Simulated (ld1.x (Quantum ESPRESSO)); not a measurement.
# Pseudopotential generation for potassium (K): TM, LDA (PZ), non-relativistic.

ld1.x (Quantum ESPRESSO) 7.5 was run on this input:

```
&input
   title='K', zed=19., rel=0, dft='PZ', iswitch=3,
   config='[Ar] 3d0 4s0 4p0',
   nld=3, rlderiv=2.90, eminld=-5.0, emaxld=5.0, deld=0.02
 /
 &inputp
   pseudotype=2, tm=.true., lloc=0,
   nlcc=.true., rcore=1.00,
   file_pseudopw='K.UPF', file_wfcaegen='ae.wfc', file_wfcncgen='nc.wfc', file_beta='beta', file_chi='chi'
 /
3
3P  2  1   6.00   0.00  2.10  2.10  0.0
3D  3  2   0.00   0.00  2.65  2.65  0.0
3S  1  0   2.00   0.00  1.50  1.50  0.0
 &test
   configts(1)='3s2 3p6 3d0 4s0 4p0'
 /
```

Command:

```bash
ld1.x < K.in > K.out
```

The program printed (shortened: banner, matrices, multipoles, cross overlaps and the repeated all-electron block are left out):

```
Program LD1 v.7.5
     --------------------------- All-electron run ----------------------------

     K

     atomic number is 19.00
     dft =PZ   lsd =0 sic =0 latt =0  beta=0.20 tr2=1.0E-14
     Exchange-correlation= PZ
                           (   1   1   0   0   0   0   0)
     mesh =1165 r(mesh) = 100.03909 a.u. xmin = -7.00 dx = 0.01250
     1 Ry =  13.60569312 eV

     n l     nl                  e(Ry)          e(Ha)          e(eV)
     1 0     1S 1( 2.00)      -257.2878      -128.6439     -3500.5790
     2 0     2S 1( 2.00)       -26.1337       -13.0669      -355.5676
     2 1     2P 1( 6.00)       -21.0235       -10.5118      -286.0395
     3 0     3S 1( 2.00)        -3.0155        -1.5077       -41.0276
     3 1     3P 1( 6.00)        -1.8362        -0.9181       -24.9831
     3 2     3D 1( 0.00)        -0.2897        -0.1449        -3.9422
     4 0     4S 1( 0.00)        -0.4478        -0.2239        -6.0924
     4 1     4P 1( 0.00)        -0.2676        -0.1338        -3.6405

     final scf error:  9.9E-15 reached in  25 iterations

     Etot =   -1196.060505 Ry,    -598.030253 Ha,  -16273.232194 eV

     Ekin =    1194.038004 Ry,     597.019002 Ha,   16245.714662 eV
     Encl =   -2833.412776 Ry,   -1416.706388 Ha,  -38550.544724 eV
     Eh   =     506.373950 Ry,     253.186975 Ha,    6889.568569 eV
     Exc  =     -63.059683 Ry,     -31.529842 Ha,    -857.970701 eV

     normalization and overlap integrals

     s(1S/1S) =  1.000000  <r> =   0.0817  <r2> =    0.0090  r(max) =   0.0540
     s(2S/2S) =  1.000000  <r> =   0.3914  <r2> =    0.1816  r(max) =   0.3224
     s(2P/2P) =  1.000000  <r> =   0.3520  <r2> =    0.1536  r(max) =   0.2640
     s(3S/3S) =  1.000000  <r> =   1.2748  <r2> =    1.8836  r(max) =   1.0839
     s(3P/3P) =  1.000000  <r> =   1.4282  <r2> =    2.4216  r(max) =   1.1538
     s(3D/3D) =  1.000000  <r> =   2.8623  <r2> =   10.9476  r(max) =   1.7648
     s(4S/4S) =  1.000000  <r> =   4.0382  <r2> =   18.6460  r(max) =   3.4662
     s(4P/4P) =  1.000000  <r> =   5.2726  <r2> =   32.1578  r(max) =   4.3954

     ------------------------ End of All-electron run ------------------------

     --------------------- Generating NC pseudopotential ---------------------

      Generating local pot.: lloc=0, matching radius rcloc =   1.5000

      Computing core charge for nlcc:

       r > 1.01 : true rho core
       r < 1.01 : rho core = a sin(br)/r    a=   0.79  b=   2.81

      Integrated core pseudo-charge :   0.33

      Wfc   3P  rcut= 2.076  Using Troullier-Martins method

      Wfc   3D  rcut= 2.666  Using Troullier-Martins method

     ------------------- End of pseudopotential generation -------------------

     Computing logarithmic derivative in   2.89166
     Computing logarithmic derivative in   2.89166
     Computing the partial wave expansion
       no projector for channel:   0
     R is outside the sphere for l=    1 j= 0.00
     R is outside the sphere for l=    2 j= 0.00

     ---------------------- Testing the pseudopotential ----------------------

     K

     atomic number is 19.00   valence charge is  9.00
     dft =PZ   lsd =0 sic =0 latt =0  beta=0.20 tr2=1.0E-14
     mesh =1165 r(mesh) = 100.03909 xmin = -7.00 dx = 0.01250

     n l     nl             e AE (Ry)        e PS (Ry)    De AE-PS (Ry)
     1 0     3S   1( 2.00)       -3.01548       -3.01548        0.00000
     2 1     3P   1( 6.00)       -1.83622       -1.83622        0.00000
     3 2     3D   1( 0.00)       -0.28975       -0.28975        0.00000
     2 0     4S   1( 0.00)       -0.44778       -0.45376        0.00598  !
     3 1     4P   1( 0.00)       -0.26757       -0.26865        0.00107

     eps = 8.2E-15  iter = 14

     Etot =   -1196.060505 Ry,    -598.030253 Ha,  -16273.232194 eV
     Etotps =   -56.479297 Ry,     -28.239649 Ha,    -768.439983 eV

     Ekin =      19.700228 Ry,       9.850114 Ha,     268.035261 eV
     Encl =    -105.249017 Ry,     -52.624508 Ha,   -1431.985825 eV
     Ehrt =      41.526521 Ry,      20.763261 Ha,     564.997107 eV
     Ecxc =      -8.605652 Ry,      -4.302826 Ha,    -117.085861 eV
     (Ecc =      -0.235968 Ry,      -0.117984 Ha,      -3.210504 eV)
     Epseu=      -3.851378 Ry,      -1.925689 Ha,     -52.400666 eV

     ---------------------- End of pseudopotential test ----------------------
```

Generation and configuration tests took about 1.1 s on one core of a shared server CPU.
